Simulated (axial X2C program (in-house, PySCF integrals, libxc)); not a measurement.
Photoelectron levels of FrF by EOM-IP-CCSD

Calculated with an in-house all-electron X2C program for linear molecules (integrals from PySCF): two-component X2C with atomic mean-field Coulomb and Gaunt terms, Gaussian nuclei, basis Fr dyall-cv3z, F dyall-av3z with contracted cores.

R = 2.202 Å (0.920 times 2.393 Å, the PBE0 minimum at charge 0 for the lowest determinant).

Vertical ionisation energies of FrF to the states of FrF⁺:

| Ω of FrF⁺ | vertical IE (eV) | above lowest (cm⁻¹) | ionised spinor | one-hole weight |
| --- | --- | --- | --- | --- |
| 1/2 | 9.404 | 0 | 66% F pσ, 20% Fr pσ, 6% Fr dσ | 0.94 |
| 3/2 | 10.541 | 9173 | 91% F pπ | 0.93 |
| 1/2 | 10.673 | 10238 | 93% F pπ | 0.93 |
| 3/2 | 14.713 | 42824 | 94% Fr pπ | 0.97 |
| 1/2 | 14.976 | 44944 | 43% Fr pσ, 29% Fr pπ, 22% F pσ | 0.95 |
| 1/2 | 19.454 | 81057 | 66% Fr pπ, 26% Fr pσ | 0.95 |

(1) What is the splitting of the first π pair in the table, and is it regular or inverted?

This point took 13 s on 1 thread of Arm Neoverse V1 (shared host).

Reference electrons by ω block (each with its −ω partner): 1/2: 28, 3/2: 14, 5/2: 5, 7/2: 1. 16 electrons of FrF correlated (inner shells frozen), 88 natural virtual spinors (a truncated set); levels can be off by some tenths of an eV. Roots sought by Ω: (1/2: 4, 3/2: 3, 5/2: 1); rows need 60 % one-particle weight and stop where some Ω has no more roots. Missing are any skipped roots, higher Ω and states of a further excitation; these come out far too high here and may in truth be low or lowest. T1 of the reference 0.010 (Lee–Taylor). Number of frozen shells: Fr 5 s, 4 p, 3 d, 1 f; F 1 s.

Results:

(1) E(3/2) − E(1/2) = 9173 − 10238 = -1065 cm⁻¹ at EOM-IP-CCSD: inverted, Ω = 3/2 lower. Splittings at this level can be off by ten to twenty per cent.
